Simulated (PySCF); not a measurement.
C$_{4}$H$_{10}$O, charge -1, doublet, at the geometry of the source list (a state made from the parent by changing its charge; the spin is typed, not shown lowest) (in this run its highest filled SCF level lies above zero, so its values depend strongly on the basis, on diffuse functions most of all). Base run: MP2/6-31G* in PySCF.

Input for PySCF:
```python
from pyscf import gto, scf, mp

mol = gto.M(
    atom='''
C    -2.19060000   -0.09530000    0.21800000
C    -0.85850000   -0.04340000   -0.51960000
C     0.31850000    0.01870000    0.44880000
C     1.65600000    0.07090000   -0.28060000
O     2.69010000    0.12660000    0.68120000
H    -2.23690000   -0.97320000    0.85780000
H    -3.01690000   -0.13920000   -0.48710000
H    -2.31530000    0.78760000    0.84010000
H    -0.83720000    0.83350000   -1.17070000
H    -0.75880000   -0.92780000   -1.15310000
H     0.23690000    0.90320000    1.08190000
H     0.31520000   -0.85680000    1.09950000
H     1.69000000    0.95740000   -0.93150000
H     1.76920000   -0.82190000   -0.91370000
H     3.53840000    0.15980000    0.22900000
''',
    basis='6-31g*',
    charge=-1,
    spin=1,
    verbose=5,
)

mf = scf.UHF(mol)
mf.kernel()

pt = mp.MP2(mf, frozen=5)
pt.kernel()
print('E(MP2) = %.10f' % pt.e_tot)
mf.analyze()
```

Each row names what was changed in the base input (with any setting that the change needs).

```tsv
change	basis functions	E (Eh)	MP2 correlation (Eh)	SCF-reference HOMO (eV)
base	90	-232.64723	-0.71193	4.95
basis = STO-3G	35	-229.00819	-0.23818	12.97
basis = 6-31G	65	-232.34451	-0.49691	4.80
basis = pcseg-0	65	-231.77877	-0.50329	4.60
basis = 3-21G	65	-231.10919	-0.49307	5.94
basis = def2-SV(P)	90	-232.48600	-0.70884	4.18
basis = 6-31+G*	110	-232.79640	-0.71371	1.66
basis = pcseg-1	120	-232.72128	-0.78500	3.71
basis = def2-SVP	120	-232.59627	-0.78424	4.21
basis = pc-1	120	-232.72072	-0.78446	3.75
basis = 6-31G**	120	-232.73434	-0.77787	4.95
basis = cc-pVDZ	120	-232.77808	-0.78532	4.26
basis = 6-311G**	150	-232.89840	-0.83112	3.56
```

Totals compare only among sets that treat the same electrons; sets with core potentials leave the core out.

Open shells are given as the SCF converged; they aren't shown to be the lowest states, and a large step between rows can be another state.
